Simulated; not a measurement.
Reactions of C$_{3}$H$_{7}$ClO, SMILES `CCC(O)Cl`.

Gas-phase electronic energies from the program, PBE0-D4/def2-TZVP geometries. CCSD(T)/CBS is the MP2 limit (def2-TZVPP, def2-QZVPP) plus CCSD(T) − MP2 in def2-TZVPP, frozen cores. This one scheme is used for every species. DFT in def2-TZVPP. B3LYP here is the variant with VWN-RPA as its local correlation; programs differ in this. For Br outer-core shells are correlated without core-valence functions, which leaves a few kJ/mol of doubt a bond. Scalar relativity is left out up to krypton. Each species was taken in one conformer, which may not be the lowest. Close contacts that the SMILES don't draw, and that count in the energies: O···B 1.67 Å in `BC(O)CC`.

```tsv
reaction	B3LYP-D4 (kJ/mol)
`CCC(O)Cl` + `C=C(O)C=N` → `C=C(C=N)OC` + `CC(O)Cl`	77
`CCC(O)Cl` + HBr → `OC(Cl)Br` + `CC`	30
`CCC(O)Cl` + BH₃ → `BC(O)CC` + HCl	-39
`CCC(O)Cl` + `CC(=O)O[SiH3]` → `C[SiH2]OC(C)=O` + `CC(O)Cl`	-47
```

Task: Give the CCSD(T)/CBS values in the same order. (An estimate is asked.)

Result: the program gave: 82, 39, -45, -45 kJ/mol.

Largest T1 diagnostic: 0.014, for `CC(=O)O[SiH3]`.

Wall-clock times of runs on species here: PBE0-D4/def2-TZVP vibrational analysis (10 runs), 1.5 s to 3.8 min each. They ran on 2 to 4 threads of various AMD EPYC and Arm Neoverse processors (where recorded). Some shared hosts; development build.
